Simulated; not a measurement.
Reactions of CH₅AlF₂Si, SMILES `C[SiH2][Al]([F])[F]`.

Isolated molecules relaxed with PBE0-D4/def2-TZVP; ΔE leaves out vibrations. CBS: MP2 limit from def2 TZ/QZ plus the TZ coupled-cluster correction, frozen cores. This one scheme is used for every species, atoms too. DFT in def2-TZVPP. No spin–orbit coupling; open shells (•) take unrestricted orbitals. Spin–orbit coupling would lower the free atoms: a little for Al, C, F, Si. For V outer-core shells are correlated without core-valence functions, so the limit isn't a true one: a few kJ/mol of doubt a bond, and 10 to 20 or more in all where bonds break to atoms. Scalar relativity is left out up to krypton. Each species was taken in one conformer, which may not be the lowest. Close contacts that the SMILES don't draw, and that count in the energies: H···Al 1.92 Å in `B[S][Al]([F])[F]`.

| reaction | PBE-D4 (kJ/mol) | ωB97X-V (kJ/mol) | HF/CBS(def2) (kJ/mol) | CCSD(T)/CBS(def2) (kJ/mol) |
| --- | --- | --- | --- | --- |
| `C[SiH2][Al]([F])[F]` + HCl → `[F][Al]([F])[Cl]` + `C[SiH3]` | -122 | -141 | -167 | -144 |
| `C[SiH2][Al]([F])[F]` + `BS` → `B[S][Al]([F])[F]` + `C[SiH3]` | -83 | -91 | -88 | -100 |
| `C[SiH2][Al]([F])[F]` → `[F][Al][F]`• + `C[SiH2]`• | 295 | 319 | 216 | 314 |
| `C[SiH2][Al]([F])[F]` → `[CH2]` (triplet) + `[F][Al]([F])[SiH3]` | 480 | 482 | 322 | 473 |
| `C[SiH2][Al]([F])[F]` + `[O]=[V]([OH])([OH])[OH]` → `C[O][V](=[O])([OH])[OH]` + `[F][Al]([F])[SiH3]` | 84 | 83 | 76 | 87 |
| `C[SiH2][Al]([F])[F]` + `S[SiH](Cl)Cl` → `C[SiH2]S[SiH](Cl)Cl` + `[F][AlH][F]` | -55 | -65 | -61 | -68 |
| `C[SiH2][Al]([F])[F]` + `CBN` → `CBNC` + `[F][Al]([F])[SiH3]` | 68 | 66 | 62 | 69 |
| `C[SiH2][Al]([F])[F]` + `FBCF` → `C[SiH2]C(F)BF` + `[F][AlH][F]` | 22 | 11 | 14 | 11 |
| `C[SiH2][Al]([F])[F]` + SiH₄ → `C[SiH2][Al]([F])[SiH3]` + H–F | 169 | 191 | 216 | 189 |
| `C[SiH2][Al]([F])[F]` → Al• + C• + 2 F• + 5 H• + Si• | 3670 | 3666 | 2802 | 3672 |

Largest T1 diagnostic: 0.032, for `[O]=[V]([OH])([OH])[OH]`, so its coupled-cluster energy is less sure.

Wall times of runs on species here (2 to 13 atoms): PBE-D4/def2-TZVPP single point (22 runs), 0.2 to 4.8 s each on 2 to 4 threads, plus one NVIDIA H100 GPU for 3 of the runs; PBE0-D4/def2-TZVP vibrational analysis (18 runs), 1.2 s to 3.1 min each on 2 to 4 threads, plus one NVIDIA H100 GPU for one of the runs. They ran on various AMD EPYC, Arm Neoverse and Intel Xeon processors (where recorded). Some hosts and some GPUs were shared with other jobs. The program was a development build.
